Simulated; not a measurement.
PBE exchange is replaced step by step with exact exchange (0 % is PBE, 25 % PBE0; no dispersion term), basis def2-TZVP. System: the cluster Si₂Ge. Total charge 0; singlet. Geometry: PBE0-D4/def2-TZVP, each spin state at its own.

The relaxed triplet has other bonds than the singlet, so its gap is one between isomers. The relaxed quintet has other bonds than the singlet, so its gap is one between isomers.

Geometry of the singlet:

Cartesian coordinates in Å:
```
Si 1.093 0.016 0.224
Si -0.379 1.235 -0.807
Ge -0.715 -1.251 0.583
```

At PBE with 50 % exact exchange/def2-TZVP the charge 0 quintet is spin-contaminated (final ⟨S²⟩ up to 6.16, 6.00 for a pure state). The structure comes from a short search, and lower isomers may exist.

```tsv
exact exchange (%)	HOMO (eV)	LUMO (eV)	gap (eV)	triplet − singlet (kJ/mol)	quintet − singlet (kJ/mol)
0	-5.30	-4.23	1.06	2.9	208.1
5	-5.47	-4.11	1.37	1.0	204.9
10	-5.65	-3.98	1.68	-1.0	201.6
15	-5.83	-3.85	1.98	-2.8	198.3
25	-6.19	-3.59	2.61	-6.4	191.8
35	-6.56	-3.32	3.24	-9.7	185.2
```

(1) Estimate the row for 50 %.

## Answers

(1) 
```csv
exact exchange (%),HOMO (eV),LUMO (eV),gap (eV),triplet − singlet (kJ/mol),quintet − singlet (kJ/mol)
50,-7.12,-2.93,4.19,-14.4,175.2
```

Time and hardware: 21 timed runs behind this (inputs of 3 atoms) took 0.7 to 10 s of wall time each (median 1.9 s), on 4 threads of Arm Neoverse V2. Launch command: `dft run in.yaml --threads 4 --pin off --events-out ev --progress --plain --max-ram 3916MiB`. The hosts were shared, and the program was a development build.
